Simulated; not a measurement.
Values are calculated unless marked as measured or tabulated.
Question: Valence configurations of Rf (all share [Rn]). Level of theory: non-relativistic Kohn-Sham, BLYP, spin-unpolarised, spherical densities, point nucleus; relativity is left out, which matters for an element this heavy (a radial shooting solver on a logarithmic mesh with Libxc functionals). Order these by energy: 5f13 6d3 7s2; 5f13.5 6d2.5 7s2; 5f12 6d5 7s1; 5f12.5 6d3 7s2 7p0.5; 5f14 6d2 7s2; 5f13.5 6d2 7s2 7p0.5; 5f14 6d1 7s2 7p1; 5f12 6d4 7s2; 5f14 6d2.5 7s1.5; 5f14 6d3 7s1.

Answer: From the lowest, in eV above it: 5f14 6d2.5 7s1.5 0.000; 5f14 6d2 7s2 0.048; 5f14 6d3 7s1 0.142; 5f14 6d1 7s2 7p1 3.724; 5f13.5 6d2.5 7s2 13.260; 5f13.5 6d2 7s2 7p0.5 15.151; 5f13 6d3 7s2 27.687; 5f12.5 6d3 7s2 7p0.5 45.744; 5f12 6d5 7s1 58.645; 5f12 6d4 7s2 60.197. NIST lists [Rn] 5f14 6d2 7s2 as the ground configuration; this level of theory puts 5f14 6d2.5 7s1.5 lower, by 0.048 eV. The energies are those of spherical spin-averaged densities, not of single terms. Relativity is left out, which favours d and f over s occupation in heavy atoms.

Run times: 10 timed runs behind this took 0.14 to 0.15 s of wall time each (median 0.15 s), on one thread (processor not recorded).
